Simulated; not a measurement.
The gradient vanishes at this geometry of H3P2.

```xyz
5

P     -1.1246    -1.1529     0.0000
P      0.5688     0.0835     0.0000
H     -1.9298     0.0351     0.0000
H      1.8646    -0.4541     0.0000
H      0.6210     1.4883     0.0000
```
Charge 0, spin multiplicity 2.

Task: Minimum or saddle, according to PBE-D3(BJ)/def2-TZVP, unrestricted as run?

Result: First-order saddle, 720i cm⁻¹. Modes (cm⁻¹): 720i, 234, 475, 531, 796, 1032, 2313, 2459, 2511. The lowest imaginary mode moves mainly H5, H4. Stepping along it and relaxing lowers the energy by 15.7 kcal/mol: the bonds are kept (that point against this one: P–P 2.18 against 2.10 Å; sorted bond angles differing by up to 28°; H–P–P–H torsions 61/157° against 0/180°), and the point group is then C1 (minimum). The finite-difference Hessian keeps the D3 coordination weights fixed. At the final point <S²> = 0.75.
